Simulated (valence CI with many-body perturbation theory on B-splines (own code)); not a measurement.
Run record, At LXXI

Calculated by configuration interaction combined with many-body perturbation theory (CI+MBPT): five valence electrons over a frozen Dirac-Fock core [Ne], a basis of 6 s, 6 p, 5 d, 3 f, 1 g functions for each j, with the one-electron correlation potential Σ1 (screened to all orders), the two-electron term Σ2, the three-electron term Σ3, Breit, model QED; selected single and double excitations, second order for the rest, scaled by the run's own slope (own B-spline code, finite nucleus).

Command, and the settings that its task file holds:

```sh
python run_cv.py task.json out
```

```
atom At  Z=85  mass_number=210  rms_radius_fm=5.5391
core [Ne]
valence 3s2 3p3
avg = 1
basis = S
breit = 1
cap = 10000
capref = 1200
cscale = 1
de = 0.0
dress = 0
eps = 2e-08
extrap = 1
h = 0.27
hh = 1
l2 = 3
lcore = 6
maxit = 60
n2 = 5
natural = 0
nlev = 21
nno = [3, 3, 3, 2, 1]
nroot = 26
nsp = [3, 3, 2, 1, 0]
pt2 = 1
qed = 1
rpa = 1
s1 = 1
s2 = 1
s3 = 1
screen = 1
tol = 2e-05
whole = 1
```

It took 13 s on 1 thread of Arm Neoverse V2 (shared host).

Log. The first blocks belong to the next ion, which gives the ionisation energy. Fields: 2J, parity (1 odd), roots, reference size, generating configurations, candidates as configurations/state functions, variational space P, stored matrix elements, Davidson steps; e2 is the range of second-order energies in hartree. The first line gives the box (bohr), its intervals, the orbitals and the steps of their self-consistent field. Window is the range of levels sought, series limit the energy at which the first omitted orbital would enter, core excitation an estimate of the first excitation out of the core, left out the lowest levels not solved, and shifts from estimates the range by which levels moved from their first estimate, all in cm⁻¹.

```
rmax 1.2 intervals 53 orbitals 36 references ['3s2 3p3', '3s2 3p2 3d', '3s 3p4', '3s2 3p 3d2', '3s 3p3 3d'] scf 3 t 0.5
2J=0 par=0 roots 2 ref 24 generators 6 cand 2710/4112 P 723/1000 nnz 0 it 0
2J=0 par=0 roots 2 ref 24 generators 8 cand 2457/4106 P 1141/1686 nnz 0 it 4
   second order: generators 10 cand 2039/3420 e2 -0.00001 -0.00000
reference levels 559, estimated 71, window 9281993 1/cm; series limit 44789067, core excitation 88760449
2J=3 par=1 roots 5 ref 66 generators 8 cand 5688/47840 P 913/3585 nnz 1.3e+06 it 5
2J=3 par=1 roots 5 ref 66 generators 17 cand 7302/66600 P 2084/9992 nnz 8.5e+06 it 7
   second order: generators 28 cand 8633/97719 e2 -0.00044 -0.00011
2J=3 par=0 roots 7 ref 71 generators 11 cand 7022/65283 P 857/3586 nnz 1.5e+06 it 4
2J=3 par=0 roots 7 ref 71 generators 20 cand 7347/67898 P 2039/9998 nnz 8.4e+06 it 6
   second order: generators 30 cand 8913/95557 e2 -0.00082 -0.00021
2J=5 par=0 roots 7 ref 74 generators 11 cand 7081/77947 P 825/3597 nnz 1.6e+06 it 5
2J=5 par=0 roots 7 ref 74 generators 20 cand 7704/90116 P 1903/9998 nnz 8.8e+06 it 9
   second order: generators 29 cand 8140/102212 e2 -0.00094 -0.00050
2J=5 par=1 roots 3 ref 65 generators 7 cand 5766/56500 P 811/3587 nnz 1.5e+06 it 4
2J=5 par=1 roots 3 ref 65 generators 14 cand 7153/78922 P 1868/9997 nnz 9.2e+06 it 5
   second order: generators 20 cand 6873/84250 e2 -0.00042 -0.00022
2J=1 par=1 roots 3 ref 41 generators 8 cand 5674/31978 P 1131/3552 nnz 1.2e+06 it 4
2J=1 par=1 roots 3 ref 41 generators 13 cand 6401/35031 P 2718/9996 nnz 8.2e+06 it 5
   second order: generators 21 cand 5342/32843 e2 -0.00005 -0.00003
2J=1 par=0 roots 5 ref 44 generators 9 cand 5906/32426 P 1190/3557 nnz 1.2e+06 it 4
2J=1 par=0 roots 5 ref 44 generators 21 cand 7166/41804 P 2698/9994 nnz 7.5e+06 it 7
   second order: generators 26 cand 6550/41860 e2 -0.00024 -0.00008
2J=7 par=0 roots 4 ref 54 generators 7 cand 5824/65979 P 769/3561 nnz 1.6e+06 it 4
2J=7 par=0 roots 4 ref 54 generators 13 cand 7161/83072 P 1653/9987 nnz 9.9e+06 it 5
   second order: generators 20 cand 7036/82889 e2 -0.00085 -0.00046
2J=9 par=0 roots 2 ref 34 generators 4 cand 3832/44824 P 858/3540 nnz 1.6e+06 it 4
2J=9 par=0 roots 2 ref 34 generators 12 cand 6432/65701 P 1766/9982 nnz 1.1e+07 it 5
   second order: generators 16 cand 5968/64686 e2 -0.00024 -0.00017
2J=7 par=1 roots 2 ref 51 generators 6 cand 5316/55587 P 775/3568 nnz 1.6e+06 it 4
2J=7 par=1 roots 2 ref 51 generators 10 cand 6922/80597 P 1600/9995 nnz 1e+07 it 5
   second order: generators 18 cand 6598/80418 e2 -0.00054 -0.00031
left out: unestimated 13543983, estimated 10052510, shifts from estimates -21 to 16
operators 0.4
```

The Davidson iterations converged.

The last digits are not significant, and no measured levels were compared; by estimate large intervals hold to a few tenths of a per cent, small ones and those within an open d or f shell to about a per cent.

* Valence energy: -1732.301 hartree
* Ionisation energy: 8478.1 eV (NIST: 8480 ± 60 eV (theoretical))
* Reference configurations for the orbitals: 3s2 3p3, 3s2 3p2 3d, 3s 3p4, 3s2 3p 3d2, 3s 3p3 3d
* Radial orbitals: 36
* Box radius: 1.187 bohr
* Largest variational space: 9998
* Lowest levels: (3s^2 3p1/2^2 3p3/2) J=3/2 0.0, (3s^2 3p1/2^2 3d3/2) J=3/2 274.9, (3s^2 3p1/2^2 3d5/2) J=5/2 446.0, (3s^2 3p1/2 3p3/2^2) J=3/2 680.3, (3s^2 3p1/2 3p3/2^2) J=5/2 693.9, (3s^2 3p1/2 3p3/2^2) J=1/2 712.5, (3s 3p1/2^2 3p3/2^2) J=5/2 899.8, (3s 3p1/2^2 3p3/2^2) J=3/2 932.1, (3s 3p1/2^2 3p3/2^2) J=1/2 937.1, (3s^2 3p1/2 3p3/2 3d3/2) J=5/2 [a] 951.2, (3s^2 3p1/2 3p3/2 3d3/2) J=1/2 [a] 955.7, (3s^2 3p1/2 3p3/2 3d3/2) J=3/2 [a] 956.8, (3s^2 3p1/2 3p3/2 3d3/2) J=7/2 965.7, (3s^2 3p1/2 3p3/2 3d3/2) J=5/2 [b] 1002.5 eV

Levels are named by their leading jj configuration (3d3/2^4 stands for four electrons in 3d with j = 3/2), which in mixed levels can hold well under half, so a name can repeat and another be missing. Letters in brackets count levels of one name in rising energy.
